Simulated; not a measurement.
Reaction (atomization): `[SiH3]C[CH2][GaH2]` → 2 C• + Ga• + 9 H• + Si•

Program: an electronic-structure code. Geometries: PBE0-D4/def2-TZVP. ΔE: electronic, gas phase. CCSD(T)/CBS adds triple-zeta CCSD(T) − MP2 to the extrapolated MP2 energy (def2 sets, frozen cores). This one scheme is used for every species, atoms too. For atomizations the MP2-based limit and the directly extrapolated one differ by several kJ/mol either way, and by 10 to 25 for some Ge, Se and Sn compounds, so smaller differences from it don't rank the levels. DFT in def2-TZVPP. Open shells (•) are unrestricted, without spin–orbit coupling. Spin–orbit coupling would lower the free atoms: a little for C, Si; clearly for Ga. For Ga outer-core shells are correlated without core-valence functions, so the limit isn't a true one: a few kJ/mol of doubt a bond, and 10 to 20 or more in all where bonds break to atoms. Scalar relativity is left out up to krypton. Each species was taken in one conformer, which may not be the lowest.

```json
{"level": "LDA (SPW92)", "ΔE (eV)": "48.62"}
{"level": "LC-ωPBE", "ΔE (eV)": "43.27"}
```

(1) What does CCSD(T)/CBS give? (Estimate.)

Largest T1 diagnostic among the species: 0.013.

Answers

(1) Computed: +43.57 eV. The listed levels differ from it by 5.05, -0.30 eV.

From BLYP to BHLYP (50 % exact exchange), in def2-TZVPP and without D4, ΔE moves by +0.21 eV. The D4 term adds +0.50 eV with B3LYP and +0.26 eV with PBE0; it sums over pairs of atoms, weighted by their polarisabilities, and B3LYP, whose exchange is more repulsive, gets the larger term. Leaving LDA and LC-ωPBE aside and taking each functional with its dispersion term where it has one, the values, not all of them listed here, spread over 0.93 eV, from revPBE-D4 to B97M-V. LDA lies +5.45 eV from PBE without D4, its usual overbinding.

B3LYP here is the variant with VWN-RPA as its local correlation; programs differ in this.

Wall times of runs on species here (13 atoms): revPBE-D4/def2-TZVPP single point, 3 s; PBE-D4/def2-TZVPP single point, 3.7 s; PBE0-D4/def2-TZVPP single point, 4.8 s; B97M-V/def2-TZVPP single point, 14 s; PBE0-D4/def2-TZVP vibrational analysis, 3.8 min; CCSD(T)/def2-TZVPP single point, 4.9 min. They ran on 4 threads of Arm Neoverse V1. The hosts were shared with other jobs. The program was a development build.
